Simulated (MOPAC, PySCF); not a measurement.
Internal rotation in SMILES C([SiH3])C[SiH3] (C2H10Si2). Scanned: dihedral Si1–C2–C3–Si4; all other coordinates were relaxed at GFN2-xTB. Points at φ and −φ are mirror images. Heavy atoms are numbered in the order of the SMILES [SiH3]CC[SiH3], hydrogens after them in the order of the atoms that carry them; the mirror image has the same energies with the sign of each dihedral reversed.

Levels of theory: RKS-B3LYP/LANL2DZ = restricted B3LYP/LANL2DZ, with its core potentials past Ne // GFN2-xTB (PySCF); RKS-M06-2X/6-31G* = restricted M06-2X/6-31G*, spherical d // GFN2-xTB run with PySCF 2.14.0; AM1, restricted, heats of formation // GFN2-xTB (MOPAC).

Energies in kcal/mol, each method relative to its own lowest point.

| φ / ° | RKS-B3LYP/LANL2DZ | RKS-M06-2X/6-31G* | AM1 |
|---|---|---|---|
| -160 | 0.6 | 0.6 | 0.5 |
| -140 | 1.8 | 2.0 | 0.8 |
| -120 | 2.4 | 2.7 | 0.8 |
| -100 | 1.8 | 2.0 | 0.2 |
| -80 | 1.1 | 1.1 | 0.0 |
| -60 | 1.1 | 0.8 | 0.6 |
| -40 | 2.4 | 1.7 | 2.2 |
| -20 | 4.4 | 3.7 | 3.7 |
| 0 | 5.5 | 5.1 | 4.3 |
| 20 | 4.4 | 3.7 | 3.7 |
| 40 | 2.4 | 1.7 | 2.2 |
| 60 | 1.1 | 0.8 | 0.6 |
| 80 | 1.1 | 1.1 | 0.0 |
| 100 | 1.8 | 2.0 | 0.2 |
| 120 | 2.4 | 2.7 | 0.8 |
| 140 | 1.8 | 2.0 | 0.8 |
| 160 | 0.6 | 0.6 | 0.5 |
| 180 | 0.0 | 0.0 | 0.4 |
